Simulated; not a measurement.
All-electron atom: Rn28+ in [Kr] 4d10 4f12. All-electron calculation, scalar-relativistic Kohn-Sham, PBEsol, spin-polarised, spherical densities, finite nucleus; open shells are filled with parallel spins first (spin-orbit coupling, left out, can overturn this in heavy ions); Fermi nuclear charge, rms radius 5.6915 fm. Program: a radial shooting solver on a logarithmic mesh with Libxc functionals.

Radial electron density D(r) = 4 pi r^2 rho(r):

```
   r/bohr * D(r) (the largest magnitude, 162, reaches the edge; | marks zero)
 0.001745 |          *
 0.002236 |              *
 0.002842 |                   *
 0.003642 |                        *
  0.00463 |                              *
 0.005934 |                                   *
 0.007543 |                                       *
 0.009666 |                                        *
  0.01229 |                                       *
  0.01575 |                                     *
  0.02002 |                                   *
  0.02565 |                                       *
  0.03261 |                                               *
  0.04179 |                                                      *
  0.05312 |                                                      *
  0.06808 |                                              *
  0.08654 |                                           *
   0.1109 |                                                 *
    0.141 |                                                   *
   0.1807 |                                       *
   0.2297 |                             *
   0.2943 |                                *
   0.3741 |                               *
   0.4794 |                  *
   0.6095 |     *
    0.781 |*
   0.9929 *
    1.272 *
```

D(r) has 4 maxima, at r = 0.00974, 0.0467, 0.130, 0.329 bohr, and minima at 0.0192, 0.0831, 0.239 bohr, inside which lie 1.86, 10.97, 30.45 electrons.

Timing: the run behind this took 0.19 s (wall time) on one thread (processor not recorded).
